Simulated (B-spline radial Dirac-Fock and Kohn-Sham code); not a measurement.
**Lr³⁺ 5p3/2: cross section and angular parameters**

System: Lr³⁺ in the configuration [Rn] 5f14; threshold 330.2 eV (orbital energy of the model). Calculated with an atomic code on a B-spline grid, using Dirac-Hartree-Slater photoionisation with a Latter tail; cross sections with all multipoles, angular parameters from the dipole term and its interference with E2.

For linearly polarised light dσ/dΩ = σ/(4π) [1 + β P₂(cos θ) + (δ + γ cos²θ) sin θ cos φ], with θ from the polarisation vector and φ the angle between the beam and the projection of the electron momentum on the plane normal to the polarisation.

```csv
hν (eV),σ (kb),β,γ,δ
432,184,-0.613,-0.112,0.053
474,168,-0.475,-0.146,0.069
545,145,-0.257,-0.121,0.081
568,139,-0.190,-0.103,0.083
800,95.4,0.325,0.129,0.069
1253.6,54.0,0.826,0.358,0.031
1320,?,?,?,?
1450,43.8,0.951,0.384,0.019
1460,43.3,0.957,0.385,0.019
1790,32.0,1.108,0.377,0.006
2290,21.9,1.260,0.317,-0.005
2630,17.5,1.334,0.264,-0.008
2984.4,14.1,1.395,0.208,-0.010
5414.7,4.83,1.614,-0.030,0.001
6670,3.22,1.668,-0.051,0.009
9251.7,1.65,1.732,0.040,0.024
12000,0.941,1.766,0.238,0.036
12900,0.801,1.773,0.315,0.039
```

Q: Give the values at 1320 eV.

A: σ = 50.2 kb, β = 0.873, γ = 0.371, δ = 0.027.
